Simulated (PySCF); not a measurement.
PySCF was given this input:
```python
from pyscf import gto, scf, dft, tdscf

mol = gto.M(
    atom='''
C    -0.00102295    0.00710830    0.48100116
H    -0.00334391    0.02323614    1.57233262
Cl    0.00925814    1.67396575   -0.11215631
Cl    1.44662035   -0.84673105   -0.07184825
Cl   -1.45532076   -0.83111035   -0.07825071
''',
    basis='6-31g',
    verbose=4,
)

mf = dft.RKS(mol)
mf.xc = 'wb97x'
mf.kernel()
td = mf.TDA()
td.nstates = 2
td.kernel()
td.analyze()
```

Question: Give the nuclear repulsion energy at the level WB97X/6-31G, TDA in PySCF.

Answer: 263.9711 Eh

Question: Give the dipole moment at the level WB97X/6-31G, TDA.

Answer: 1.62 D

Question: What is the computed number of basis functions (WB97X/6-31G, TDA)?

Answer: 50

Question: What is the computed excitation energies found (WB97X/6-31G, TDA)?

Answer: 6.93, 7.40 eV

Question: What is the computed HOMO-LUMO gap (WB97X/6-31G, TDA)?

Answer: 12.91 eV

Question: Predict the HOMO energy from WB97X/6-31G, TDA.

Answer: -11.53 eV
